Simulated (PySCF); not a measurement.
# Polarisability and C₆ of Lr⁶⁰⁺ (lawrencium, charge +60)

[Kr] 4d7, high-spin 4F determinant. Calculation: PySCF 2.14, in an uncontracted even-tempered set (18 s from 9.2 bohr⁻², ratio 2.5; 14 p from 12 bohr⁻², ratio 2.5; 8 d from 12 bohr⁻², ratio 2.5; 4 f from 55 bohr⁻², ratio 2.7; 3 g from 82 bohr⁻², ratio 2.7); scalar relativity by spin-free X2C-1e. Coupled (time-dependent) response in atomic units; α is the mean over directions.

```json
{"method": "UHF", "mean α (bohr³)": "0.005411", "C₆ (like pair)": "0.0007672", "S(−4)": "8.458e-06"}
```

S(−4) is the Cauchy moment in α(ω) = α(0) + S(−4) ω² + …

Spin-orbit coupling is absent.

α(iu) at UHF:

```json
{"u (hartree)": "0", "α(iu) (bohr³)": "0.005411"}
{"u (hartree)": "3.00", "α(iu) (bohr³)": "0.005337"}
{"u (hartree)": "6.00", "α(iu) (bohr³)": "0.005130"}
{"u (hartree)": "12.0", "α(iu) (bohr³)": "0.004496"}
{"u (hartree)": "18.0", "α(iu) (bohr³)": "0.003820"}
{"u (hartree)": "24.0", "α(iu) (bohr³)": "0.003244"}
{"u (hartree)": "30.0", "α(iu) (bohr³)": "0.002784"}
{"u (hartree)": "45.0", "α(iu) (bohr³)": "0.002016"}
{"u (hartree)": "60.0", "α(iu) (bohr³)": "0.001563"}
{"u (hartree)": "90.0", "α(iu) (bohr³)": "0.001066"}
{"u (hartree)": "150", "α(iu) (bohr³)": "0.0006340"}
```

A single London oscillator, α(iu) = α/(1 + u²/ω²), gives C₆ = (3/4) ω α². Matching the computed C₆ needs ω = 4 × 0.0007672 / (3 × 0.005411²) = 34.9 hartree.

For an ion, C₆ is the dispersion term alone; charge-induced terms of lower order in 1/R come first.

Spin-orbit coupling is strong in this species (close to jj coupling), so the high-spin LS determinant is a model state, not a physical level.
